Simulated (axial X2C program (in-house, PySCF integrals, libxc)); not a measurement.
Spin–orbit effects down a group: molecules with Na (ions), MP2

Computed with an axial X2C code built on PySCF integrals, spin-free (one-electron X2C) or two-component (2c: spin–orbit coupling with atomic mean-field Coulomb and Gaunt terms, which also bring small scalar terms), in Dyall basis sets with cores contracted in-house; open shells are unrestricted.

Basis sets: Ba dyall-cv3z, Be dyall-cv3z, Ca dyall-cv3z, Mg dyall-v3z, Na dyall-cv3z, Na dyall-v3z, Ra dyall-cv3z, Sr dyall-cv3z. Frozen shells (counts by l): NaBe⁺ Na 1s, Be 1s, 10 electrons correlated; NaMg⁺ Mg 2s1p, Na 1s, 10 electrons correlated; NaCa⁺ Ca 3s2p, Na 2s1p, 2 electrons correlated; NaSr⁺ Sr 4s3p1d, Na 2s1p, 2 electrons correlated; NaBa⁺ Ba 4s3p2d, Na 2s1p, 10 electrons correlated; NaRa⁺ Ra 5s4p3d1f, Na 2s1p, 10 electrons correlated. Where the outer core of a metal is frozen, bonds come out longer and ionisation energies lower. Frozen cores can differ along the series, which adds to the trend.

| molecule | spin-free state | Re (Å) | ωe (cm⁻¹) | De (eV) | 2c state | Re 2c (Å) | ωe 2c (cm⁻¹) | De 2c (eV) |
| --- | --- | --- | --- | --- | --- | --- | --- | --- |
| NaBe⁺ | M_S = 0, Λ = 0 | 2.968 | 203.2 | 0.41 | Ω = 0 | 2.968 | 203.2 | 0.41 |
| NaMg⁺ | M_S = 0, Λ = 0 | 3.234 | 150.3 | 0.57 | Ω = 0 | 3.234 | 150.3 | 0.57 |
| NaCa⁺ | M_S = 0, Λ = 0 | 3.653 | 129.9 | 0.85 | Ω = 0 | 3.653 | 129.9 | 0.85 |
| NaSr⁺ | M_S = 0, Λ = 0 | 3.800 | 115.5 | 0.99 | Ω = 0 | 3.800 | 115.5 | 0.99 |
| NaBa⁺ | M_S = 0, Λ = 0 | 3.910 | 110.0 | 1.04 | Ω = 0 | 3.910 | 110.0 | 1.04 |
| NaRa⁺ | M_S = 0, Λ = 0 | 3.972 | 103.6 | 0.97 | Ω = 0 | 3.967 | 103.8 | 0.97 |

Fragments in 2c: Na+ + Be, Mg + Na+, Ca + Na+, Sr + Na+, Ba + Na+, Ra + Na+. Each entry is the lowest single determinant of a limited PBE0 search at one distance. De goes to single-determinant-based atoms at the same level (for ions the charge split of lowest energy) and is withheld (n/a) where an atom does not fit its ground term or J level. Main or longest-lived isotopes.

Timing: 12 timed runs behind this (inputs of 2 atoms) took 1 to 9.6 s of wall time each (median 3.6 s), on one thread of various Arm Neoverse and Intel Xeon processors (where recorded). Some hosts were shared, so the times are rough.
